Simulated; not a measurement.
Spin polarisation of the 5f7 shell in Cm. Start: [Rn] 5f(up 3.5, down 3.5) 6d(up 0.5, down 0.5) 7s2; electrons of 5f are moved from spin down to spin up, other shells keep equal spins. Calculated with a radial shooting solver on a logarithmic mesh with Libxc functionals: scalar-relativistic Kohn-Sham, PBE, spin-polarised, spherical densities, finite nucleus; Fermi nuclear charge, rms radius of each element as measured or else 0.836 A^(1/3) + 0.57 fm.

| moment (Bohr magnetons) | E - E(0) (eV) | e(5f up) (eV) | e(5f down) (eV) | 6d down minus up (eV) |
|---|---|---|---|---|
| 0 | 0.000 | -6.824 | -6.824 | 0.000 |
| 1 | -0.144 | -7.102 | -6.527 | 0.114 |
| 2 | -0.575 | -7.361 | -6.211 | 0.228 |
| 3 | -1.295 | -7.602 | -5.875 | 0.343 |
| 4 | -2.303 | -7.823 | -5.520 | 0.459 |
| 5 | -3.600 | -8.024 | -5.143 | 0.575 |
| 6 | -5.185 | -8.204 | -4.744 | 0.693 |
| 7 | -7.060 | -8.361 | -4.322 | 0.812 |

At moment 7 the spin-polarisation energy is -7.060 eV and the 5f exchange splitting 4.039 eV, that is 0.577 eV per Bohr magneton; E = -I m^2/4 would give I = 0.576 eV.

Run times: 8 timed runs behind this took 0.34 to 0.35 s of wall time each (median 0.35 s), on one thread (processor not recorded).
